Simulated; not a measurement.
Results of a calculation; reference values are marked as such.
Species: Cf V. Configuration: [Rn] 5f8.

Code: a radial shooting solver on a logarithmic mesh with Libxc functionals. Model: Dirac Kohn-Sham, PBE, spin-unpolarised, spherical densities, point nucleus; open shells fill j = l - 1/2 first.

Energy parts (Ry):
total: -66212.4743
kinetic: 84588.7833
electron-nucleus: -173863.2226
Hartree: 24138.4161
exchange-correlation: -1076.4512

Orbitals (lengths in bohr, moments of r in powers of bohr):
1s1/2: occ. 2; eigenvalue (Ry) -9959.058; <r^2> 0.0002170
2s1/2: occ. 2; eigenvalue (Ry) -1908.600; <r^2> 0.003165
2p1/2: occ. 2; eigenvalue (Ry) -1843.147; <r^2> 0.002151
2p3/2: occ. 4; eigenvalue (Ry) -1455.572; <r^2> 0.003310
3s1/2: occ. 2; eigenvalue (Ry) -493.8203; <r^2> 0.02055
3p1/2: occ. 2; eigenvalue (Ry) -464.2605; <r^2> 0.01835
3p3/2: occ. 4; eigenvalue (Ry) -373.4648; <r^2> 0.02440
3d3/2: occ. 4; eigenvalue (Ry) -328.2486; <r^2> 0.01816
3d5/2: occ. 6; eigenvalue (Ry) -310.5683; <r^2> 0.01975
4s1/2: occ. 2; eigenvalue (Ry) -132.8321; <r^2> 0.09404
4p1/2: occ. 2; eigenvalue (Ry) -119.3064; <r^2> 0.09314
4p3/2: occ. 4; eigenvalue (Ry) -94.88451; <r^2> 0.1192
4d3/2: occ. 4; eigenvalue (Ry) -73.86323; <r^2> 0.1167
4d5/2: occ. 6; eigenvalue (Ry) -69.48802; <r^2> 0.1247
4f5/2: occ. 6; eigenvalue (Ry) -41.79880; <r^2> 0.1142
4f7/2: occ. 8; eigenvalue (Ry) -40.59964; <r^2> 0.1179
5s1/2: occ. 2; eigenvalue (Ry) -32.88042; <r^2> 0.3882
5p1/2: occ. 2; eigenvalue (Ry) -27.39246; <r^2> 0.4159
5p3/2: occ. 4; eigenvalue (Ry) -21.17607; <r^2> 0.5321
5d3/2: occ. 4; eigenvalue (Ry) -13.21678; <r^2> 0.6471
5d5/2: occ. 6; eigenvalue (Ry) -12.28876; <r^2> 0.6944
5f5/2: occ. 6; eigenvalue (Ry) -3.62331; <r^2> 1.371
5f7/2: occ. 2; eigenvalue (Ry) -3.48805; <r^2> 1.440
6s1/2: occ. 2; eigenvalue (Ry) -7.30788; <r^2> 1.806
6p1/2: occ. 2; eigenvalue (Ry) -5.62588; <r^2> 2.189
6p3/2: occ. 4; eigenvalue (Ry) -4.53649; <r^2> 2.914
6d3/2: occ. 0; eigenvalue (Ry) -2.60821; <r^2> 5.032
6d5/2: occ. 0; eigenvalue (Ry) -2.50820; <r^2> 5.406
7s1/2: occ. 0; eigenvalue (Ry) -2.44517; <r^2> 8.619

The highest occupied level is 5f7/2 at -47.457 eV. For comparison, the ionisation energy in NIST's Atomic Spectra Database is 52 eV (theoretical). In exact Kohn-Sham theory the highest level is minus the ionisation energy, but local and semilocal functionals leave it too shallow, through self-interaction and a potential that decays too fast; potentials with the right tail come closer. The density falls to 0.001 e/bohr^3 at r = 3.24 bohr.

Beside tabulated values, note that spin-unpolarised runs miss the spin-polarisation part of the exchange energy of open shells.

Cost: the run behind this needed 0.24 s on one thread of Intel Xeon Platinum 8375C. The host was shared, so the time is rough.
